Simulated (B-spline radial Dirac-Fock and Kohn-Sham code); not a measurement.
Binding energies of Ra⁹⁺

System: the Ra⁹⁺ ion, [Xe] 4f14 5d10 6s1; nuclear rms radius 5.7211 fm (A = 226).

Method: Dirac-Fock energy differences between relaxed states, corrected for Breit and QED terms. Computed with a radial B-spline solver. Correlation energy is missing from these numbers. Energies are counted from the vacuum level. Subshells whose hole state is unreliable or did not converge are left out.

All terms are in eV, carry their sign (relaxation lowers the binding energy) and add up to the binding energy; ⟨r⟩ is the mean radius of the orbital in the initial state.

```
  subshell  −ε (Koopmans)  relaxation    Breit  self-energy  vacuum polarisation  binding energy  ⟨r⟩ (bohr)
    K (1s)       104765.1      -96.38  -411.14      -285.72                66.97        104038.8       0.015
   L1 (2s)        19507.9      -56.13   -49.79       -45.32                10.16         19366.8       0.060
L2 (2p1/2)        18758.3      -61.57   -82.39        -3.02                 0.99         18612.4       0.049
L3 (2p3/2)        15678.9      -56.32   -45.51        -4.03                -0.32         15572.7       0.059
   M1 (3s)         5004.4      -29.86    -9.62       -10.62                 2.35          4956.6       0.157
M2 (3p1/2)         4665.6      -31.28   -16.34        -0.96                 0.25          4617.3       0.148
M3 (3p3/2)         3956.8      -28.39    -8.37        -1.05                -0.10          3918.9       0.165
M4 (3d3/2)         3416.3      -31.89    -7.16         0.70                -0.11          3377.8       0.143
M5 (3d5/2)         3270.5      -30.92    -4.67         0.32                -0.10          3235.1       0.148
   N1 (4s)         1357.2      -11.48    -2.12        -2.77                 0.62          1341.5       0.343
N2 (4p1/2)         1205.8      -11.46    -3.71        -0.20                 0.06          1190.5       0.343
N3 (4p3/2)         1022.9       -9.95    -1.62        -0.22                -0.03          1011.1       0.377
N4 (4d3/2)          778.8      -10.09    -1.12         0.20                -0.03           767.7       0.376
N5 (4d5/2)          744.5       -9.63    -0.54         0.11                -0.03           734.4       0.387
N6 (4f5/2)          423.3      -10.17     0.07         0.17                -0.02           413.3       0.384
N7 (4f7/2)          414.8       -9.93     0.32         0.14                -0.02           405.3       0.389
O2 (5p1/2)          325.1       -2.24    -0.74        -0.02                 0.01           322.1       0.771
O3 (5p3/2)          284.7       -1.77    -0.28        -0.03                -0.01           282.6       0.844
O4 (5d3/2)          195.1       -1.39    -0.12         0.05                -0.01           193.7       0.950
O5 (5d5/2)          189.1       -1.26    -0.02         0.03                -0.01           187.9       0.978
   P1 (6s)          140.2       -0.24    -0.11        -0.16                 0.04           139.7       1.520
```

For the deepest level, K (1s), the Breit terms make up -0.395 % of the binding energy, QED -0.210 % and orbital relaxation -0.093 %.

Going to the tabulated ground configuration of the next ion removes an electron from P1 (6s), computed at 139.7 eV. NIST lists 140 ± 2.2 eV as the ionisation energy of this species (theoretical), +0.26 eV from the computed value, within the stated uncertainty.
